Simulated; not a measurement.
Relaxation of CH$_{4}$NNaSi (8 atoms, charge 0, multiplicity 1), to a largest force component of 0.015 eV/Å in at most 40 steps.

All numbers below come from RKS PBE/def2-SVP.

```xyz
8
Properties=species:S:1:pos:R:3
N -1.028 1.412 -0.080
C -0.006 0.735 -0.415
Si 0.644 -0.853 0.348
Na -1.206 -2.074 -1.287
H -1.461 1.062 0.781
H 0.485 1.106 -1.320
H 2.105 -0.754 0.172
H 0.467 -0.635 1.801
```

Problem. Where does it end, and by what steps?

Solution. The run converged. After 15 steps the energy has fallen by 0.173 eV; Na4 moved furthest, 0.86 Å.

```tsv
step	energy less start (eV)	largest force component (eV/Å)	accepted
0	0.0000	1.432	yes
1	-0.1096	0.392	yes
2	-0.1080	0.375	no
3	-0.1238	0.089	yes
4	-0.1322	0.159	yes
5	-0.1446	0.189	yes
6	-0.1573	0.297	yes
7	-0.1619	0.400	yes
8	-0.1654	0.283	yes
9	-0.1705	0.141	yes
10	-0.1723	0.113	yes
11	-0.1718	0.310	no
12	-0.1731	0.054	yes
13	-0.1732	0.023	yes
14	-0.1732	0.045	yes
15	-0.1733	0.008	yes
```

```xyz
8
Properties=species:S:1:pos:R:3
N -0.887 1.761 0.091
C -0.056 0.919 -0.422
Si 0.458 -0.824 0.199
Na -0.790 -2.829 -1.267
H -1.245 1.385 0.994
H 0.392 1.229 -1.402
H 1.978 -0.849 0.115
H 0.151 -0.793 1.691
```

Whether the end is a true minimum wasn't checked by a vibrational analysis.

The run took 36 s on 1 thread of Intel(R) Xeon(R) Platinum 8488C (Sapphire Rapids), on a shared host, peak memory 0.18 GiB.
